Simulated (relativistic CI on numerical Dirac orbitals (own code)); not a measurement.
# Sensitivity of the levels of Fl³⁸⁺ to α and to the nuclear radius

Calculated at this level of theory: Dirac-Coulomb-Breit CI, separate exchange-only KLI orbitals for each configuration, derivatives by finite differences, unscaled Slater integrals, QED left out (own radial code, finite nucleus).

Configurations in the expansion (outside the closed core [Kr] 4d10 4f14): 5s²5p⁶5d⁸, 5s²5p⁶5d⁷5f, 5s²5p⁵5d⁹, 5s²5p⁴5d¹⁰, 5s²5p⁶5d⁷6s, 5s5p⁶5d⁹, 5s²5p⁶5d⁷6p, 5s²5p⁶5d⁶6s². Levels of other configurations are missing.

With x = (α/α₀)² − 1 an excitation energy changes as ω = ω₀ + qx; K = 2q/ω₀ is the relative enhancement. Terms are leading LS components, so labels can repeat. The field-shift factor is F = δν/δ⟨r²⟩ for the transition from the lowest level.

Lowest level 5s²5p⁶5d⁸ ³F4.

```csv
Level,ω₀ (cm⁻¹),q (cm⁻¹),K,F (GHz/fm²)
5s²5p⁶5d⁸ ¹D2,21762,-806.5,-0.0741,5.07
5s²5p⁶5d⁸ ¹S0,75934,2458,0.0647,13.1
5s²5p⁶5d⁸ ³F3,331283,344400,2.08,164
5s²5p⁶5d⁸ ³P2,356856,345300,1.94,169
5s²5p⁶5d⁸ ³P1,368141,345300,1.88,174
5s²5p⁶5d⁸ ¹G4,373936,342500,1.83,171
5s²5p⁶5d⁸ ³F2,683456,690000,2.02,329
5s²5p⁶5d⁸ ³P0,748893,691500,1.85,336
5s²5p⁶5d⁷5f ³G°4,1679088,-945.4,-0.00113,350
5s²5p⁶5d⁷5f ³D°3,1685987,49070,0.0582,367
5s²5p⁶5d⁷5f ⁵G°5,1689350,-431.7,-0.000511,353
5s²5p⁶5d⁷5f ³P°2,1693995,19820,0.0234,360
5s²5p⁶5d⁷5f ³F°2,1701896,22800,0.0268,361
```

At this charge energies of transitions that change n are usually good to better than 1 %, and those within a shell (Δn = 0) to a few per cent. Terms inside the open d or f shell come out 10 to 20 % too wide with unscaled integrals.
